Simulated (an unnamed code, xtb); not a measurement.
C6H7FN+: which of two isomers lies lower

Structure a: `FCc1cccc[nH+]1`, a singlet. Structure b: `Cc1cc[nH+]cc1F`, a singlet. Both are isolated ions in the gas phase, relaxed with B3LYP-D3(BJ)/def2-SVP; the shapes shown needn't be the lowest conformers.

a (Å):

```yaml
atoms:
  - { symbol: C, position_ang: [-0.4185, -2.9614, -1.8488] }
  - { symbol: C, position_ang: [-0.2597, -2.1281, -0.6019] }
  - { symbol: C, position_ang: [0.7906, -2.2401, 0.3053] }
  - { symbol: C, position_ang: [0.8164, -1.4034, 1.4225] }
  - { symbol: C, position_ang: [-0.2050, -0.4629, 1.6254] }
  - { symbol: C, position_ang: [-1.2303, -0.3839, 0.7004] }
  - { symbol: F, position_ang: [-1.5670, -2.5776, -2.4951] }
  - { symbol: N, position_ang: [-1.2200, -1.2109, -0.3683] }
  - { symbol: H, position_ang: [0.4487, -2.8131, -2.5150] }
  - { symbol: H, position_ang: [-0.4825, -4.0305, -1.5830] }
  - { symbol: H, position_ang: [1.5775, -2.9769, 0.1334] }
  - { symbol: H, position_ang: [1.6353, -1.4823, 2.1412] }
  - { symbol: H, position_ang: [-0.2045, 0.2005, 2.4912] }
  - { symbol: H, position_ang: [-2.0653, 0.3145, 0.7742] }
  - { symbol: H, position_ang: [-1.9728, -1.1647, -1.0624] }
```

b (Å):

```json
{"atom": "C", "x (Å)": "-0.5860", "y (Å)": "-3.1652", "z (Å)": "-1.7030"}
{"atom": "C", "x (Å)": "-0.3758", "y (Å)": "-2.2015", "z (Å)": "-0.5834"}
{"atom": "C", "x (Å)": "0.4399", "y (Å)": "-2.4724", "z (Å)": "0.5278"}
{"atom": "C", "x (Å)": "0.5979", "y (Å)": "-1.5376", "z (Å)": "1.5389"}
{"atom": "C", "x (Å)": "-0.8413", "y (Å)": "-0.0235", "z (Å)": "0.4139"}
{"atom": "C", "x (Å)": "-1.0121", "y (Å)": "-0.9426", "z (Å)": "-0.6063"}
{"atom": "F", "x (Å)": "-1.7911", "y (Å)": "-0.6268", "z (Å)": "-1.6205"}
{"atom": "N", "x (Å)": "-0.0413", "y (Å)": "-0.3534", "z (Å)": "1.4512"}
{"atom": "H", "x (Å)": "-0.0288", "y (Å)": "-4.0965", "z (Å)": "-1.5448"}
{"atom": "H", "x (Å)": "-1.6585", "y (Å)": "-3.3986", "z (Å)": "-1.8085"}
{"atom": "H", "x (Å)": "-0.2720", "y (Å)": "-2.7134", "z (Å)": "-2.6585"}
{"atom": "H", "x (Å)": "0.9598", "y (Å)": "-3.4285", "z (Å)": "0.6045"}
{"atom": "H", "x (Å)": "1.2197", "y (Å)": "-1.7027", "z (Å)": "2.4196"}
{"atom": "H", "x (Å)": "0.0814", "y (Å)": "0.3285", "z (Å)": "2.2011"}
{"atom": "H", "x (Å)": "-1.3252", "y (Å)": "0.9542", "z (Å)": "0.4135"}
```

Runs give these differences E(b) − E(a): GFN2-xTB −0.110 eV; HF/STO-3G −0.138 eV (at GFN2-xTB geometries); r2SCAN-D4/def2-SVP −0.138 eV (at GFN2-xTB geometries).

Question: Estimate E(b) − E(a) at the level CCSD(T)/def2-SVP + ΔMP2/def2-TZVPP.

Answer: Too close to call at this level: CCSD(T)/def2-SVP + ΔMP2/def2-TZVPP gives E(b) − E(a) = +0.014 eV.

The same difference at several levels:

```
                             level               geometry  E(b) − E(a) (eV)  departure from the last row (eV)  job, with rough time for the two
                          GFN2-xTB               GFN2-xTB              −0.110                            −0.124                      optimisation
                         HF/STO-3G               GFN2-xTB              −0.138                            −0.152               single point, 0.4 s
                r2SCAN-D4/def2-SVP               GFN2-xTB              −0.138                            −0.152               single point, 4.2 s
             B3LYP-D3(BJ)/def2-SVP  B3LYP-D3(BJ)/def2-SVP              −0.064                            −0.078                optimisation, 50 s
                       HF/def2-SVP  B3LYP-D3(BJ)/def2-SVP              +0.130                            +0.116           part of the CCSD(T) run
                      MP2/def2-SVP  B3LYP-D3(BJ)/def2-SVP              −0.041                            −0.055           part of the CCSD(T) run
                  CCSD(T)/def2-SVP  B3LYP-D3(BJ)/def2-SVP              −0.015                            −0.029                      single point
CCSD(T)/def2-SVP + ΔMP2/def2-TZVPP  B3LYP-D3(BJ)/def2-SVP              +0.014                                               single point, 1.7 min
```

As drawn, both hold the same kinds of bond in the same numbers. Structure a has 0 methyl groups, b 1.

The largest departure from CCSD(T)/def2-SVP + ΔMP2/def2-TZVPP is that of HF/STO-3G, 0.152 eV. The last row adds to CCSD(T) the change of the MP2 difference between the two basis sets, here +0.029 eV.

With thermal terms from frequencies at re-optimised GFN2-xTB minima (ideal gas, soft modes damped towards free rotors, one conformer each, 298.15 K, 1 atm): the zero-point term adds −0.012 eV; ΔH is +0.014 and ΔG −0.007 eV.

The correlated steps freeze 8 core orbitals. Codes used: unnamed code, xtb 6.7.1; the last row on 4 threads of Arm Neoverse V1 on a shared host.
